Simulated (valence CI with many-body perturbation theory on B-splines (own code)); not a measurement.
## Og¹¹¹⁺: electric-dipole lines

Level of theory: valence CI with perturbative core correlation (CI+MBPT): five valence electrons over a frozen Dirac-Fock core [He], radial functions for each j: 9 s, 9 p, 8 d, 6 f, 3 g, 1 h, with the one-electron correlation potential Σ1, the two-electron term Σ2, the three-electron term Σ3, Breit, model QED; selected CI, second order for the rest (own B-spline code, finite nucleus).

The last digits are not significant, and no measured levels were compared; by estimate large intervals hold to a few tenths of a per cent, small ones and those within an open d or f shell to about a per cent. Among the levels kept, up to 590 cm⁻¹ of a level comes from second order outside the variational space, and about a tenth of that is noise between levels of different J, which matters for small intervals. The start configuration was taken from a lighter ion of the sequence.

Lines 1 to 50 of 231 in falling wavelength, among levels below 38218 eV, chosen from the strongest by gf and those to the six lowest levels. Wavelengths and rates use the calculated energies. Electric multipoles are in the length gauge, E1 and E2 with the static RPA response of the core. Weak lines are less certain than strong ones. Lines between different terms over intervals too small for the method are left out, as are lines whose strength nearly cancels. The highest levels of a list are the least certain.

Levels are named by their leading jj configuration (3d3/2^4 stands for four electrons in 3d with j = 3/2), which in mixed levels can hold well under half, so a name can repeat and another be missing. Letters in brackets count levels of one name in rising energy.

```
λ vac (nm)                               Upper                               Lower   A (s⁻¹)  log gf  Branch %
     64.60          (2s^2 2p1/2^2 4f5/2) J=5/2          (2s^2 2p1/2^2 4d5/2) J=5/2  3.95e+06   -2.83       0.0
     44.59          (2s^2 2p1/2^2 5p1/2) J=1/2             (2s^2 2p1/2^2 5s) J=1/2  5.61e+08   -1.48       0.0
     21.48          (2s^2 2p1/2^2 4p1/2) J=1/2             (2s^2 2p1/2^2 4s) J=1/2  1.83e+09   -1.60       0.0
     21.17     (2s 2p1/2^2 2p3/2 3s) J=3/2 [b]  (2s 2p1/2^2 2p3/2 3p1/2) J=3/2 [a]  8.73e+06   -3.63       0.0
     20.80          (2s^2 2p1/2^2 4d3/2) J=3/2          (2s^2 2p1/2^2 4p3/2) J=3/2  4.42e+08   -1.94       0.0
     17.34     (2s 2p1/2^2 2p3/2 3s) J=3/2 [b]      (2s 2p1/2^2 2p3/2 3p1/2) J=5/2  4.44e+07   -3.10       0.0
     13.11      (2s 2p1/2^2 2p3/2 3p1/2) J=5/2     (2s 2p1/2^2 2p3/2 3s) J=3/2 [a]  8.99e+08   -1.86       0.0
     11.53  (2s 2p1/2^2 2p3/2 3p1/2) J=3/2 [a]     (2s 2p1/2^2 2p3/2 3s) J=3/2 [a]  4.70e+08   -2.43       0.0
     10.64      (2s 2p1/2^2 2p3/2 3p1/2) J=1/2     (2s 2p1/2^2 2p3/2 3s) J=3/2 [b]  2.92e+09   -2.00       0.0
     10.53  (2s 2p1/2^2 2p3/2 3p1/2) J=3/2 [b]     (2s 2p1/2^2 2p3/2 3s) J=3/2 [b]  1.88e+09   -1.90       0.0
     10.30  (2s^2 2p1/2 2p3/2 3p1/2) J=3/2 [a]     (2s^2 2p1/2 2p3/2 3s) J=3/2 [b]  8.32e+07   -3.28       0.0
     10.29      (2s^2 2p1/2 2p3/2 3p1/2) J=1/2     (2s^2 2p1/2 2p3/2 3s) J=3/2 [b]  1.44e+08   -3.34       0.0
     10.28      (2s^2 2p1/2 2p3/2 3p1/2) J=5/2     (2s^2 2p1/2 2p3/2 3s) J=3/2 [b]  2.09e+09   -1.70       0.0
     9.909  (2s^2 2p1/2 2p3/2 3p1/2) J=3/2 [a]         (2s^2 2p1/2 2p3/2 3s) J=1/2  1.32e+09   -2.11       0.0
     9.905      (2s^2 2p1/2 2p3/2 3p1/2) J=1/2         (2s^2 2p1/2 2p3/2 3s) J=1/2  5.16e+08   -2.82       0.0
     8.846  (2s^2 2p1/2 2p3/2 3p1/2) J=3/2 [a]         (2s^2 2p1/2 2p3/2 3s) J=5/2  1.76e+09   -2.08       0.0
     8.837      (2s^2 2p1/2 2p3/2 3p1/2) J=5/2         (2s^2 2p1/2 2p3/2 3s) J=5/2  2.99e+09   -1.68       0.0
     8.577  (2s^2 2p1/2 2p3/2 3p1/2) J=3/2 [a]     (2s^2 2p1/2 2p3/2 3s) J=3/2 [a]  2.90e+09   -1.89       0.0
     8.574      (2s^2 2p1/2 2p3/2 3p1/2) J=1/2     (2s^2 2p1/2 2p3/2 3s) J=3/2 [a]  5.98e+09   -1.88       0.0
     8.568      (2s^2 2p1/2 2p3/2 3p1/2) J=5/2     (2s^2 2p1/2 2p3/2 3s) J=3/2 [a]  1.52e+08   -3.00       0.0
     8.156          (2s^2 2p1/2^2 3d3/2) J=3/2          (2s^2 2p1/2^2 3p3/2) J=3/2  1.64e+09   -2.18       0.0
     8.088      (2s 2p1/2^2 2p3/2 3p1/2) J=1/2         (2s 2p1/2^2 2p3/2 3s) J=1/2  1.02e+09   -2.70       0.0
     8.025  (2s 2p1/2^2 2p3/2 3p1/2) J=3/2 [b]         (2s 2p1/2^2 2p3/2 3s) J=1/2  4.07e+09   -1.80       0.0
     7.683          (2s^2 2p1/2^2 3p1/2) J=1/2             (2s^2 2p1/2^2 3s) J=1/2  1.02e+10   -1.74       0.0
     7.356      (2s 2p1/2^2 2p3/2 3p1/2) J=5/2         (2s 2p1/2^2 2p3/2 3s) J=5/2  5.73e+09   -1.55       0.0
     7.013          (2s^2 2p1/2^2 4f7/2) J=7/2          (2s^2 2p1/2^2 4d5/2) J=5/2  4.90e+10   -0.54       0.0
     6.832  (2s 2p1/2^2 2p3/2 3p1/2) J=3/2 [a]         (2s 2p1/2^2 2p3/2 3s) J=5/2  1.19e+10   -1.48       0.0
     4.664  (2s^2 2p1/2 2p3/2 3p1/2) J=3/2 [b]     (2s^2 2p1/2 2p3/2 3s) J=3/2 [b]  1.03e+10   -1.87       0.0
     4.583  (2s^2 2p1/2 2p3/2 3p1/2) J=3/2 [b]         (2s^2 2p1/2 2p3/2 3s) J=1/2  8.76e+09   -1.96       0.0
     4.387      (2s 2p1/2^2 2p3/2 3p1/2) J=1/2     (2s 2p1/2^2 2p3/2 3s) J=3/2 [a]  6.23e+09   -2.44       0.0
     4.368  (2s 2p1/2^2 2p3/2 3p1/2) J=3/2 [b]     (2s 2p1/2^2 2p3/2 3s) J=3/2 [a]  4.09e+09   -2.33       0.0
     4.342  (2s^2 2p1/2 2p3/2 3p1/2) J=3/2 [b]         (2s^2 2p1/2 2p3/2 3s) J=5/2  3.24e+10   -1.44       0.0
     4.276  (2s^2 2p1/2 2p3/2 3p1/2) J=3/2 [b]     (2s^2 2p1/2 2p3/2 3s) J=3/2 [a]  8.83e+09   -2.01       0.0
     3.826      (2s 2p1/2^2 2p3/2 3p1/2) J=5/2  (2s^2 2p1/2 2p3/2 3p1/2) J=3/2 [b]  7.41e+09   -2.01       0.0
     3.679  (2s 2p1/2^2 2p3/2 3p1/2) J=3/2 [a]  (2s^2 2p1/2 2p3/2 3p1/2) J=3/2 [b]  3.63e+09   -2.53       0.0
     3.333        (2s 2p1/2 2p3/2^3) J=3/2 [a]                (2s^2 2p3/2^3) J=3/2  2.23e+09   -2.83       0.0
     3.324          (2s^2 2p1/2^2 4f5/2) J=5/2          (2s^2 2p1/2^2 4d3/2) J=3/2  4.24e+11   -0.38       0.0
     3.106            (2s 2p1/2 2p3/2^3) J=5/2                (2s^2 2p3/2^3) J=3/2  9.41e+09   -2.09       0.0
     2.999          (2s^2 2p1/2^2 4d5/2) J=5/2          (2s^2 2p1/2^2 4p3/2) J=3/2  9.62e+11   -0.11       0.0
     2.943         (2s 2p1/2^2 2p3/2 3s) J=5/2     (2s^2 2p1/2 2p3/2 3s) J=3/2 [b]  1.54e+08   -3.92       0.0
     2.811         (2s 2p1/2^2 2p3/2 3s) J=5/2         (2s^2 2p1/2 2p3/2 3s) J=5/2  1.06e+10   -2.12       0.0
     2.783         (2s 2p1/2^2 2p3/2 3s) J=5/2     (2s^2 2p1/2 2p3/2 3s) J=3/2 [a]  8.26e+09   -2.24       0.0
     2.642      (2s 2p1/2^2 2p3/2 3p1/2) J=5/2      (2s^2 2p1/2 2p3/2 3p1/2) J=5/2  1.26e+10   -2.10       0.0
     2.641      (2s 2p1/2^2 2p3/2 3p1/2) J=5/2  (2s^2 2p1/2 2p3/2 3p1/2) J=3/2 [a]  6.28e+09   -2.40       0.0
     2.571  (2s 2p1/2^2 2p3/2 3p1/2) J=3/2 [a]      (2s^2 2p1/2 2p3/2 3p1/2) J=5/2  4.25e+09   -2.77       0.0
     2.570  (2s 2p1/2^2 2p3/2 3p1/2) J=3/2 [a]      (2s^2 2p1/2 2p3/2 3p1/2) J=1/2  1.71e+10   -2.17       0.0
     2.570  (2s 2p1/2^2 2p3/2 3p1/2) J=3/2 [a]  (2s^2 2p1/2 2p3/2 3p1/2) J=3/2 [a]  1.74e+10   -2.16       0.0
     2.503     (2s 2p1/2^2 2p3/2 3s) J=3/2 [a]     (2s^2 2p1/2 2p3/2 3s) J=3/2 [b]  6.78e+09   -2.59       0.0
     2.480     (2s 2p1/2^2 2p3/2 3s) J=3/2 [a]         (2s^2 2p1/2 2p3/2 3s) J=1/2  8.05e+09   -2.53       0.0
     2.438          (2s 2p1/2^2 2p3/2^2) J=5/2          (2s^2 2p1/2 2p3/2^2) J=5/2  1.73e+10   -2.03       0.0
```

**Question.** How does gf follow from A for the line at 2.438 nm?

**Answer.** gf = 1.4992 × (2J+1)_upper × A / σ², with σ = 4102336 cm⁻¹ and 2J+1 = 6: gf = 0.00927.

Cost: the run behind this took 2 min of wall time on one thread of Arm Neoverse V2. The host was shared with other jobs, which can slow a run.
